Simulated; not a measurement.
Reactions of `CC(C)[NH][Zr]([OH])([OH])[OH]`.

Isolated molecules relaxed with PBE0-D4/def2-TZVP; ΔE leaves out vibrations. CCSD(T)/CBS is the MP2 limit (def2-TZVPP, def2-QZVPP) plus CCSD(T) − MP2 in def2-TZVPP, frozen cores. This one scheme is used for every species. DFT in def2-TZVPP. Elements past krypton have def2 core potentials. For Br, Ga, Se, Zr outer-core shells are correlated without core-valence functions, which leaves a few kJ/mol of doubt a bond. Scalar relativity is left out up to krypton. One conformer a species, not always the lowest.

| reaction | CCSD(T)/CBS(def2) (eV) |
| --- | --- |
| `CC(C)[NH][Zr]([OH])([OH])[OH]` + `CC(C)N` → `CC(C)[NH][Zr]([OH])([OH])[NH]C(C)C` + H₂O | 0.60 |
| `CC(C)[NH][Zr]([OH])([OH])[OH]` + CH₃NH₂ → `C[NH][Zr]([OH])([OH])[OH]` + `CC(C)N` | 0.05 |
| `CC(C)[NH][Zr]([OH])([OH])[OH]` + `[F][Al]([F])[Br]` → `[OH][Zr]([OH])([OH])[Br]` + `CC(C)[NH][Al]([F])[F]` | ? |
| `CC(C)[NH][Zr]([OH])([OH])[OH]` + `C[SeH]` → `C[Se][Zr]([OH])([OH])[OH]` + `CC(C)N` | -0.40 |
| `CC(C)[NH][Zr]([OH])([OH])[OH]` + `C[NH][Al]([F])[F]` → `C[NH][Zr]([OH])([OH])[OH]` + `CC(C)[NH][Al]([F])[F]` | 0.06 |
| `CC(C)[NH][Zr]([OH])([OH])[OH]` + `C#[C][Zr]([Cl])([Cl])[Cl]` → `C#[C][Zr]([OH])([OH])[OH]` + `CC(C)[NH][Zr]([Cl])([Cl])[Cl]` | -0.39 |
| `CC(C)[NH][Zr]([OH])([OH])[OH]` + `CCNC` → `CC[N](C)[Zr]([OH])([OH])[OH]` + `CC(C)N` | 0.01 |
| `CC(C)[NH][Zr]([OH])([OH])[OH]` → `C[O][Zr]([NH2])([O]C)[O]C` | ? |
| `CC(C)[NH][Zr]([OH])([OH])[OH]` + `CC(C)[NH][GaH][F]` → `CC(C)[NH][Zr]([OH])([OH])[NH]C(C)C` + `[OH][GaH][F]` | ? |
| `CC(C)[NH][Zr]([OH])([OH])[OH]` + HCl → `[OH][Zr]([OH])([OH])[Cl]` + `CC(C)N` | -1.12 |

Problem. Fill in the missing values. (Estimate.)

Solution. The program gave: `CC(C)[NH][Zr]([OH])([OH])[OH]` + `[F][Al]([F])[Br]` → `[OH][Zr]([OH])([OH])[Br]` + `CC(C)[NH][Al]([F])[F]`: -0.50 eV; `CC(C)[NH][Zr]([OH])([OH])[OH]` → `C[O][Zr]([NH2])([O]C)[O]C`: +1.36 eV; `CC(C)[NH][Zr]([OH])([OH])[OH]` + `CC(C)[NH][GaH][F]` → `CC(C)[NH][Zr]([OH])([OH])[NH]C(C)C` + `[OH][GaH][F]`: +0.55 eV.

Largest T1 diagnostic: 0.017, for `C#[C][Zr]([OH])([OH])[OH]`.

Wall-clock times of runs on species here (2 to 16 atoms): CCSD(T)/def2-QZVPP single point (3 runs), 0.95 to 18 s each on 2 threads, plus one NVIDIA H100 GPU for one of the runs; PBE0-D4/def2-TZVP vibrational analysis (16 runs), 0.8 s to 3.8 min each on 2 to 8 threads, plus one NVIDIA H100 GPU for 2 of the runs. They ran on various AMD EPYC and Arm Neoverse processors (where recorded). Some hosts and some GPUs were shared with other jobs. The program was a development build.
